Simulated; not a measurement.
Consider the redistribution: `FB(F)[SeH]` + `CO[SiH](N)Br` → `COB(F)F` + `N[SiH]([SeH])Br`.

Computed with an electronic-structure code on PBE0-D4/def2-TZVP structures; ΔE is electronic, products minus reactants. CCSD(T)/CBS adds triple-zeta CCSD(T) − MP2 to the extrapolated MP2 energy (def2 sets, frozen cores). Functionals use def2-TZVPP. B3LYP here is the variant with VWN-RPA as its local correlation; programs differ in this. For Br, Se outer-core shells are correlated without core-valence functions, which leaves a few kJ/mol of doubt a bond. Scalar relativity is left out up to krypton. Each species was taken in one conformer, which may not be the lowest.

`FB(F)[SeH]`:

Z-matrix (Å, degrees):
```
B
F 1 1.317
Se 1 1.941 2 119.0
F 1 1.317 2 118.4 3 -180.0
H 3 1.467 1 93.2 2 180.0
```

`CO[SiH](N)Br`:

```xyz
11

C    -0.998   -0.579   -1.535
O    -0.351    0.344   -0.686
Si    0.518   -0.065    0.632
N     1.106    1.275    1.474
Br   -0.824   -1.204    2.000
H    -1.813   -1.088   -1.012
H    -0.299   -1.333   -1.915
H    -1.409   -0.028   -2.382
H     1.641   -0.946    0.243
H     1.930    1.760    1.160
H     0.499    1.864    2.020
```

`COB(F)F`:

Cartesian coordinates in Å:
```
C -0.569 0.307 -0.879
O 0.010 0.634 0.371
B 0.680 -0.256 1.113
F 1.192 0.124 2.269
F 0.858 -1.519 0.742
H -1.642 0.497 -0.827
H -0.132 0.951 -1.644
H -0.398 -0.738 -1.145
```

`N[SiH]([SeH])Br`:

```xyz
8

N     0.808    1.142    0.405
Si   -0.354   -0.082    0.231
Se    0.816   -1.932   -0.357
Br   -1.943    0.271   -1.307
H     0.600    1.966    0.946
H     1.470    1.331   -0.331
H    -1.084   -0.188    1.510
H    -0.313   -2.509   -1.095
```

```csv
level,ΔE (kJ/mol),difference from CCSD(T)/CBS
PBE-D4,-38.8,-2.5
r2SCAN-D4,-35.9,0.4
PBE0-D4,-41.4,-5.1
B3LYP-D4,-37.1,-0.8
ωB97X-V,-33.8,2.5
ωB97M-V,-35.4,0.9
B2PLYP,-35.0,1.3
PBE,-38.7,-2.4
r2SCAN,-36.1,0.2
PBE0,-41.3,-5.0
B3LYP,-36.7,-0.4
HF/def2-TZVPP,-40.3,-4.0
MP2/def2-TZVPP,-33.4,2.9
SCS-MP2/def2-TZVPP,-32.9,3.4
CCSD/def2-TZVPP,-34.4,1.9
CCSD(T)/def2-TZVPP,-33.4,2.9
HF/def2-QZVPP,-39.6,-3.3
MP2/def2-QZVPP,-34.8,1.5
SCS-MP2/def2-QZVPP,-34.4,1.9
HF/CBS(def2),-39.5,-3.2
MP2/CBS(def2),-36.3,0.0
CCSD/CBS(def2),-37.2,-0.9
CCSD(T)/CBS,-36.3,0
```

Largest T1 diagnostic among the species: 0.012.

In def2-TZVPP, CCSD(T) changes the Hartree–Fock value by +6.8 kJ/mol (the triples alone add +0.9 kJ/mol) and MP2 changes it by +6.8 kJ/mol.

CCSD(T)/CBS has its own doubt, a few kJ/mol and more with outer-core shells, so smaller differences from it don't rank the levels.

Wall times of runs on species here (5 to 11 atoms): PBE-D4/def2-TZVPP single point (4 runs), 1.2 to 5.5 s each on 2 to 4 threads; B3LYP-D4/def2-TZVPP single point (4 runs), 2.1 to 11 s each on 2 to 4 threads; wB97X-V/def2-TZVPP single point (4 runs), 4.2 to 16 s each on 2 to 4 threads; wB97M-V/def2-TZVPP single point (4 runs), 5.5 to 22 s each on 2 to 4 threads; PBE0-D4/def2-TZVP relaxation (4 runs), 15 to 48 s each on 2 to 4 threads, plus one NVIDIA H100 GPU for one of the runs; PBE0-D4/def2-TZVP vibrational analysis (3 runs), 52 s to 2.6 min each on 2 to 4 threads. They ran on AMD EPYC 7R13 or Arm Neoverse V1 (where recorded). Some hosts and some GPUs were shared with other jobs. The program was a development build.
